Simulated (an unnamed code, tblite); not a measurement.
Cost and result up the ladder for C6H16Si4, a cluster cut from zinc blende SiC (hydrogen-capped) (26 atoms). The state is a singlet with charge 0. Geometry: PBE-D4/def2-SVP.

```tsv
atom	x (Å)	y (Å)	z (Å)
C1	0.3331	1.1138	-1.8433
C2	0.9968	1.5737	1.1310
C3	-1.9092	1.0161	0.2691
C4	-0.9969	-1.5736	-1.1310
C5	-0.3331	-1.1141	1.8431
C6	1.9091	-1.0158	-0.2688
Si7	-0.2951	1.8862	-0.2258
Si8	0.6343	-0.7517	-1.6517
Si9	1.3103	-0.2832	1.3780
Si10	-1.6498	-0.8512	0.4997
H11	1.2762	1.6144	-2.1546
H12	-0.4068	1.2916	-2.6543
H13	1.9496	2.0810	0.8635
H14	0.6511	2.0247	2.0870
H15	-2.6828	1.1924	-0.5101
H16	-2.2980	1.4585	1.2124
H17	-1.7566	-1.4360	-1.9314
H18	-0.8440	-2.6695	-1.0194
H19	-0.6987	-0.7042	2.8101
H20	-0.1700	-2.2032	1.9980
H21	2.8754	-0.5467	-0.5571
H22	2.1056	-2.1033	-0.1445
H23	-0.5271	3.3698	-0.4035
H24	1.1332	-1.3429	-2.9509
H25	2.3408	-0.5060	2.4619
H26	-2.9473	-1.5207	0.8928
```

The unnamed code on 2 threads of AMD EPYC 7R13 on a shared host and a share (18 GiB) of an NVIDIA H100 80GB HBM3; xTB runs through tblite on one thread. Times are rough, summed over both states, and most runs start from the orbitals of an earlier one. B2PLYP/def2-TZVP serves as the yardstick here, not as an exact answer. The other state is a doublet.

The xTB rows come from tblite. Correlated methods freeze 26 core orbitals. Single mean-field runs in def2-TZVP are fitted with def2-universal-jkfit. HOMO above LUMO, or a gap near zero within one spin, warns that the state may not be the lowest or that an electron is smeared out.

Correlated methods converge slowly with the basis.

Raw xTB energies of ions are shifted by several eV.

```json
{"level": "PBE-D4/def2-TZVP", "functions": "430", "vertical IE (eV)": "8.69", "difference from B2PLYP/def2-TZVP (eV)": "-0.80", "remarks": "gap within one spin near zero (+1 doublet)"}
{"level": "PBE0-D4/def2-TZVP (with forces)", "functions": "430", "vertical IE (eV)": "9.25", "difference from B2PLYP/def2-TZVP (eV)": "-0.24", "remarks": "–"}
{"level": "B2PLYP/def2-TZVP (with forces)", "functions": "430", "vertical IE (eV)": "9.49", "difference from B2PLYP/def2-TZVP (eV)": "0.00", "remarks": "–"}
{"level": "GFN1-xTB", "functions": "92", "vertical IE (eV)": "13.09", "difference from B2PLYP/def2-TZVP (eV)": "3.60", "remarks": "–"}
{"level": "GFN2-xTB", "functions": "76", "vertical IE (eV)": "12.23", "difference from B2PLYP/def2-TZVP (eV)": "2.74", "remarks": "–"}
```

(1) Estimate how long each takes.

## Answers

(1) PBE-D4/def2-TZVP 32 s; PBE0-D4/def2-TZVP (with forces) 34 s; B2PLYP/def2-TZVP (with forces) 44 s. On shared hardware such times vary by a factor of up to 3.

Run times: PBE-D4/def2-TZVP single point in the unnamed code (2 runs), 13 to 19 s each on one NVIDIA H100 GPU, with 2 threads; PBE0-D4/def2-TZVP single point in the unnamed code (2 runs), 14 to 20 s each on one NVIDIA H100 GPU, with 2 threads. The machines and some GPUs were shared with other jobs. The unnamed code was a development build.
